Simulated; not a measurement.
Consider the cleavage of the Si–Si bond: `C[Si](N)(N)[SiH3]` + NH₃ → `C[Si](N)(N)N` + SiH₄.

Program: an electronic-structure code. Geometries: PBE0-D4/def2-TZVP. ΔE: electronic, gas phase. CCSD(T)/CBS adds triple-zeta CCSD(T) − MP2 to the extrapolated MP2 energy (def2 sets, frozen cores). This one scheme is used for every species. Functionals use def2-TZVPP. Each species was taken in one conformer, which may not be the lowest.

`C[Si](N)(N)[SiH3]`:

Cartesian coordinates in Å:
```
C -0.803 -0.779 1.466
Si 0.135 0.229 0.198
N -0.466 1.835 0.356
N 1.836 0.341 0.402
Si -0.154 -0.744 -1.929
H -1.877 -0.791 1.254
H -0.657 -0.368 2.469
H -0.455 -1.815 1.469
H -0.124 2.562 -0.252
H -1.430 1.990 0.605
H 2.456 -0.357 0.027
H 2.228 0.797 1.211
H -1.588 -1.081 -2.166
H 0.628 -2.006 -2.095
H 0.272 0.185 -3.015
```

NH₃:

```xyz
4

N     0.232    0.159   -0.013
H    -0.579    0.649   -0.369
H     0.329   -0.690   -0.556
H     0.018   -0.119    0.937
```

`C[Si](N)(N)N`:

Cartesian coordinates in Å:
```
C -1.024 -1.286 -0.400
Si 0.087 0.152 0.037
N 0.432 -0.033 1.714
N 1.338 0.135 -1.147
N -0.527 1.749 -0.065
H -1.371 -1.208 -1.433
H -0.507 -2.245 -0.296
H -1.900 -1.311 0.253
H 0.545 -0.952 2.108
H 1.016 0.638 2.187
H 1.691 -0.741 -1.497
H 2.064 0.833 -1.126
H -0.670 2.181 -0.962
H -1.174 2.088 0.627
```

SiH₄:

Z-matrix (Å, degrees):
```
Si
H 1 1.485
H 1 1.485 2 109.5
H 1 1.485 2 109.5 3 -120.0
H 1 1.485 2 109.5 3 120.0
```

```
         level  ΔE (kcal/mol)
       PBE0-D4          -15.2
MP2/def2-TZVPP          -20.2
```

Question: What does CCSD(T)/CBS give? (An estimate is asked.)

Answer: Computed: -18.4 kcal/mol. The listed levels differ from it by 3.2, -1.8 kcal/mol.

Largest T1 diagnostic among the species: 0.011.

The D4 term adds +0.8 kcal/mol with B3LYP and +0.5 kcal/mol with PBE0; it sums over pairs of atoms, weighted by their polarisabilities, and B3LYP, whose exchange is more repulsive, gets the larger term. From PBE to PBE0 (25 % exact exchange), in def2-TZVPP and without D4, ΔE moves by −1.8 kcal/mol. In def2-TZVPP, CCSD(T) changes the Hartree–Fock value by +4.3 kcal/mol (the triples alone add +0.7 kcal/mol) and MP2 changes it by +3.0 kcal/mol.

B3LYP here is the variant with VWN-RPA as its local correlation; programs differ in this.

CCSD(T)/CBS has its own doubt, a few kJ/mol and more with outer-core shells, so smaller differences from it don't rank the levels.

Wall times of runs on species here (4 to 15 atoms): PBE0-D4/def2-TZVPP single point (4 runs), 0.45 to 2.9 s each on 2 to 4 threads, plus one NVIDIA H100 GPU for one of the runs; CCSD(T)/def2-TZVPP single point (4 runs), 1 s to 2.7 min each on 2 to 4 threads, plus one NVIDIA H100 GPU for one of the runs; PBE0-D4/def2-TZVP vibrational analysis (3 runs), 7.5 s to 2.9 min each on 2 to 4 threads; PBE0-D4/def2-TZVP relaxation (4 runs), 2 to 28 s each on 2 to 4 threads, plus one NVIDIA H100 GPU for one of the runs. They ran on AMD EPYC 7R13 or Intel Xeon at 2.8 GHz (where recorded). Some hosts and some GPUs were shared, so the times are rough. The program was a development build.
